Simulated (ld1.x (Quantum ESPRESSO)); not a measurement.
Building the RRKJ potential for cobalt (Co) (PBEsol, scalar-relativistic).

```
Element                 : cobalt (Co)
Generator               : ld1.x (Quantum ESPRESSO) 7.5
Type                    : norm-conserving RRKJ (Kleinman–Bylander form)
Functional              : PBEsol
Relativity              : scalar-relativistic
Frozen core             : [Ar]
Valence charge          : 9
Reference configuration : 3d7 4s2 4p0
Partial waves           : 4s (bound): rc 1.90 bohr; 4p (bound, empty): rc 2.75 bohr; 3d (bound): rc 1.45 bohr
Local potential         : the d channel
Core correction         : Bessel-smoothed model core inside 1.25 bohr
rho0                    : 0.01
```

All-electron outer shells of the reference configuration (PBEsol, scalar-relativistic, ld1.x):

| shell | level (eV) | outermost node (bohr) | outermost maximum (bohr) |
| --- | --- | --- | --- |
| 3s | -102.14 | 0.31 | 0.66 |
| 3p | -65.51 | 0.28 | 0.68 |
| 3d | -8.23 | – | 0.66 |
| 4s | -5.49 | 0.96 | 2.32 |
| 4p | -1.25 | 1.05 | 3.21 |

Task: Estimate the cutoffs (Ry, on a coarse ladder) from which the occupation-weighted sum of valence levels, in a spherical-Bessel basis at the reference potential, stays within 10 and 1 mRy of its value at 400 Ry.

Result: 120 Ry and 200 Ry.

Task: Does the potential have ghost states?

Result: Ghost states, extra bound levels that the all-electron valence spectrum of the same l lacks: s at -207.1 eV, p at -99.6 eV. A true bound ghost makes a file unfit for plane-wave use.

Task: Which valence shell sets the plane-wave cutoff?

Result: 3d: its level needs 120 Ry to come within 1 mRy, against 35 Ry for 4s.

Its largest configuration-test error is -193 meV (3d6 4s0 4p0). 1 of 7 tests not solved or not reliable. Not counted: 3d7 4s0 4p1 (solver errors, printed error -3.1 eV).

Cost: the run behind this took 1.1 s of wall time on one thread (processor not recorded).
